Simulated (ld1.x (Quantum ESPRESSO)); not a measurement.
PBE ultrasoft dataset for Zr (Z = 40), fully relativistic all-electron reference.

* Element: Zr (Z = 40)
* Generator: ld1.x (Quantum ESPRESSO) 7.5
* Type: ultrasoft
* Functional: PBE
* Relativity: fully relativistic
* Frozen core: [Ar] 3d10 4s2
* Valence charge: 10
* Reference configuration: 4p6 4d2 5s1.5 5p0.5
* Partial waves: 5s (bound): rcut 2.65, rcutus 2.90 bohr; 5s channel at 3.85 Ry: rcut 2.65, rcutus 2.90 bohr; 4p (bound): rcut 2.25, rcutus 2.85 bohr; 5p (bound): rcut 2.25, rcutus 2.85 bohr; 4d (bound): rcut 1.70, rcutus 2.15 bohr; 4d channel at 1.1 Ry: rcut 1.70, rcutus 2.15 bohr
* Local potential: all-electron potential smoothed inside 1.95 bohr (lloc = -2)
* Core correction: a·sin(br)/r model core inside 1.95 bohr
* Augmentation charge: built from norm-conserving waves at rcut, not smoothed further

Open shells are filled in proportion to 2j + 1 (rel_dist='average').

Question: Does the generator finish with these settings?

Answer: No. ld1.x (Quantum ESPRESSO) 7.5 stopped with "chargeps: negative rho": the pseudo-density turned negative during the self-consistent test, most likely because a state had been found with a wrong node count and its wave set to zero before. Before that it printed "Warning: n=2, l=1 expected 0 nodes, found 1".

Time and hardware: the calculation behind this lasted 0.67 s of wall time on one thread (processor not recorded).
